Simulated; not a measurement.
Initial-state core-level shifts of neutral livermorium when its valence configuration changes from [Rn] 5f14 6d10 7s2 7p4. All-electron calculation, scalar-relativistic Kohn-Sham, PBE, spin-unpolarised, spherical densities, point nucleus. Program: a radial shooting solver on a logarithmic mesh with Libxc functionals. Shifts are changes of the shell-averaged eigenvalues in eV (positive: less bound).

| valence | 3s | 4s | 4f | 5s |
|---|---|---|---|---|
| 5f13 6d10 7s2 7p5 | -16.498 | -15.997 | -15.962 | -14.839 |
| 5f14 6d8 7s2 7p6 | -9.892 | -9.773 | -9.749 | -9.610 |
| 5f14 6d9.5 7s2 7p4.5 | -2.465 | -2.438 | -2.433 | -2.402 |
| 5f12 6d10 7s2 7p6 | -33.383 | -32.325 | -32.246 | -29.893 |
| 5f14 6d10 7s1 7p5 | -2.360 | -2.368 | -2.367 | -2.364 |
| 5f14 6d9 7s2 7p5 | -4.934 | -4.879 | -4.868 | -4.804 |
| 5f14 6d10 7s1.5 7p4.5 | -1.191 | -1.196 | -1.195 | -1.194 |
| 5f14 6d10 7p6 | -4.636 | -4.654 | -4.652 | -4.646 |
| 5f14 6d9 7s1 7p6 | -7.231 | -7.184 | -7.171 | -7.102 |

Cost: 10 timed runs behind this took 0.28 to 0.3 s of wall time each (median 0.28 s), on one thread (processor not recorded).
